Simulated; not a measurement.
Starting geometry of a relaxation: Zn(Et)2 (intended: SMILES C[CH2][Zn][CH2]C), torsions set: Zn1-C2-C3-H6 = 0 deg, Zn1-C9-C10-H13 = 180 deg.

```xyz
15

Zn    -0.1163     0.0286     0.2722
C      1.6011    -0.8495     1.0469
C      1.6647    -2.3444     0.7302
H      1.6465    -0.7220     2.1295
H      2.4960    -0.3711     0.6453
H      0.7955    -2.6651     0.1574
H      1.7131    -2.9407     1.6396
H      2.5537    -2.5715     0.1369
C     -1.7906     0.8906    -0.6076
C     -1.5072     2.3073    -1.1089
H     -2.6214     0.9326     0.0984
H     -2.1354     0.2871    -1.4493
H     -2.3905     2.7499    -1.5679
H     -0.7025     2.3150    -1.8424
H     -1.2067     2.9532    -0.2805
```
Charge 0, spin multiplicity 1.

Question: What does the optimisation end at, by PBE0/def2-TZVP, restricted?

Answer: After 16 energy evaluations the energy has fallen by 32.12 kJ/mol and the intended bonds are there. The end point (C2): very flat minimum (lowest mode 7i cm⁻¹; its symmetry is not resolved). The set torsions now read -60, -180°.

Final geometry:
Bond lengths (Å): Zn1–C2 1.960, Zn1–C9 1.960, C2–C3 1.529, C2–H4 1.096, C2–H5 1.096, C3–H6 1.094, C3–H7 1.096, C3–H8 1.094, C9–C10 1.529, C9–H11 1.096, C9–H12 1.096, C10–H13 1.096, C10–H14 1.094, C10–H15 1.094; angles (°): C2–Zn1–C9 179.9, Zn1–C2–C3 115.7, Zn1–C2–H4 107.7, Zn1–C2–H5 107.8, C3–C2–H4 109.9, C3–C2–H5 109.9, H4–C2–H5 105.4, C2–C3–H6 112.0, C2–C3–H7 112.0, C2–C3–H8 112.0, H6–C3–H7 106.8, H6–C3–H8 106.8, H7–C3–H8 106.9, Zn1–C9–C10 115.7, Zn1–C9–H11 107.7, Zn1–C9–H12 107.8, C10–C9–H11 109.9, C10–C9–H12 109.9, H11–C9–H12 105.4, C9–C10–H13 112.0, C9–C10–H14 112.0, C9–C10–H15 112.0, H13–C10–H14 106.9, H13–C10–H15 106.9, H14–C10–H15 106.8.

On the way the run lingered on a plateau 11.09 kJ/mol above its end. Bonds are judged by distance (1.2 times the sum of covalent radii, 1.32 for bridging hydrogen, 1.5 where pieces are held stiffly; atoms across a flat four-ring of two O, N, S or halogen bridges, and doubly bridged s-block atoms, are not joined).
